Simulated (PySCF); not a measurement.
Here is a job for PySCF: the dication of boric acid, run as a closed-shell singlet at a fixed geometry. This need not be its ground state, as a triplet may lie lower.
```python
from pyscf import gto, scf, mp

mol = gto.M(
    atom='''
O    -1.09308738   -0.88323460   -0.08685725
B    -0.08237348   -0.06601100    0.00677273
O    -0.13218232    1.29940220    0.03495599
O     1.23833739   -0.40566819    0.11022515
H    -2.02706275   -0.67440861   -0.20388540
H     0.62030676    1.87551140    0.23799710
H     1.71408196   -0.95504299   -0.53456646
''',
    basis='6-31g',
    charge=2,
    verbose=3,
)

mf = scf.RHF(mol)
mf.kernel()

pt = mp.MP2(mf)
pt.kernel()
print('E(MP2) = %.10f' % pt.e_tot)
```

Give the total energy at the level MP2/6-31G (PySCF).

-250.3478 Eh

What is the computed SCF-reference HOMO energy (MP2/6-31G)?

-27.28 eV

What is the computed MP2 correlation energy (MP2/6-31G)?

-0.5133 Eh
